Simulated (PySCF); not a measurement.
**A survey of $^{31}$P NMR shifts**

How the numbers were obtained: NMR shieldings at PBE0/pcSseg-1/GIAO, GFN2-xTB geometry, in PySCF 2.14.0 with density-fitted response routines (averaged over atoms made equivalent by symmetry, fast rotation or ring inversion, one computed conformer, no relativistic terms, no solvent model).

Shieldings were converted by a linear fit to measured shifts: $^{31}$P (scatter 18.1 ppm rms vs H3PO4, solution or neat liquid). Occasional misses reach two or three times the rms, and more in compound classes unlike the fitted ones.

Q: Give the $^{31}$P shifts of `Cc1ncccp1`, `CC(C)P(P)C(C)C`, `[SiH3]c1ccpcp1`, `Cc1ccpcn1`, `CC(C)N(C)[SiH2]P`.

A: 
```json
{"compound": "Cc1ncccp1", "environment": "phosphorus bonded to 2 C, in a 6-membered ring", "δ (ppm)": "182.7"}
{"compound": "[CH3:1][CH:2]([CH3:3])[P:4]([PH2:5])[CH:6]([CH3:7])[CH3:8]", "environment": "P4: phosphorus bonded to 2 C, P", "δ (ppm)": "-22.6"}
{"compound": "[CH3:1][CH:2]([CH3:3])[P:4]([PH2:5])[CH:6]([CH3:7])[CH3:8]", "environment": "P5: phosphorus bonded to P, 2 H", "δ (ppm)": "-193.2"}
{"compound": "[SiH3:1][c:2]1[cH:3][cH:4][p:5][cH:6][p:7]1", "environment": "P7: phosphorus bonded to 2 C, in a 6-membered ring", "δ (ppm)": "250.1"}
{"compound": "[SiH3:1][c:2]1[cH:3][cH:4][p:5][cH:6][p:7]1", "environment": "P5: phosphorus bonded to 2 C, in a 6-membered ring", "δ (ppm)": "225.9"}
{"compound": "Cc1ccpcn1", "environment": "phosphorus bonded to 2 C, in a 6-membered ring", "δ (ppm)": "167.8"}
{"compound": "CC(C)N(C)[SiH2]P", "environment": "phosphorus bonded to Si, 2 H", "δ (ppm)": "-245.4"}
```

Time and hardware: 5 timed runs behind this (PBE0/pcSseg-1 NMR shielding; inputs of 13 to 24 atoms) took 30 s to 3 min of wall time each (median 43 s), on one thread of Arm Neoverse V1 or Arm Neoverse V2 (where recorded). Some hosts were shared, so the times are rough.
